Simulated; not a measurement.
Reactions of C$_{2}$H$_{2}$AlF (`[F][Al]1[CH]=[CH]1`).

Gas-phase electronic energies from the program, PBE0-D4/def2-TZVP geometries. CBS: MP2 limit from def2 TZ/QZ plus the TZ coupled-cluster correction, frozen cores. This one scheme is used for every species, atoms too. Functionals use def2-TZVPP. Open shells (•) are unrestricted, without spin–orbit coupling. Spin–orbit coupling would lower the free atoms: a little for Al, C, F. For Ge outer-core shells are correlated without core-valence functions, so the limit isn't a true one: a few kJ/mol of doubt a bond, and 10 to 20 or more in all where bonds break to atoms. Scalar relativity is left out up to krypton. One conformer a species, not always the lowest. Close contacts that the SMILES don't draw, and that count in the energies: Al···Cl 2.78 Å in `Cl[CH2][Al]1[CH]=[CH]1`.

```
                                                     reaction  CCSD(T)/CBS(def2) (kJ/mol)
                `[F][Al]1[CH]=[CH]1` → Al• + 2 C• + F• + 2 H•                        2411
  `[F][Al]1[CH]=[CH]1` + GeH₄ → `[GeH3][Al]1[CH]=[CH]1` + H–F                           ?
    `[F][Al]1[CH]=[CH]1` + CH₄ → `[CH3][Al]1[CH]=[CH]1` + H–F                         166
                        `[F][Al]1[CH]=[CH]1` → `FC#[C][AlH2]`                         256
`[F][Al]1[CH]=[CH]1` + `CCl` → `Cl[CH2][Al]1[CH]=[CH]1` + H–F                           ?
     `[F][Al]1[CH]=[CH]1` + HCl → `[Cl][Al]1[CH]=[CH]1` + H–F                          13
```

Task: Fill in the missing values. (Estimate.)

Result: The calculation gave: `[F][Al]1[CH]=[CH]1` + GeH₄ → `[GeH3][Al]1[CH]=[CH]1` + H–F: +123.9 kJ/mol; `[F][Al]1[CH]=[CH]1` + `CCl` → `Cl[CH2][Al]1[CH]=[CH]1` + H–F: +173.4 kJ/mol.

Largest T1 diagnostic: 0.018, for Al•.

Wall times of runs on species here (2 to 9 atoms): PBE0-D4/def2-TZVPP single point (11 runs), 0.15 to 5 s each; PBE0-D4/def2-TZVP relaxation (11 runs), 0.65 to 42 s each; CCSD(T)/def2-TZVPP single point (11 runs), 0.25 s to 2.7 min each; PBE0-D4/def2-TZVP vibrational analysis (11 runs), 1.2 s to 3.7 min each. They ran on 2 threads of Arm Neoverse V1 or Arm Neoverse V2 (where recorded). Some hosts were shared, and the program was a development build.
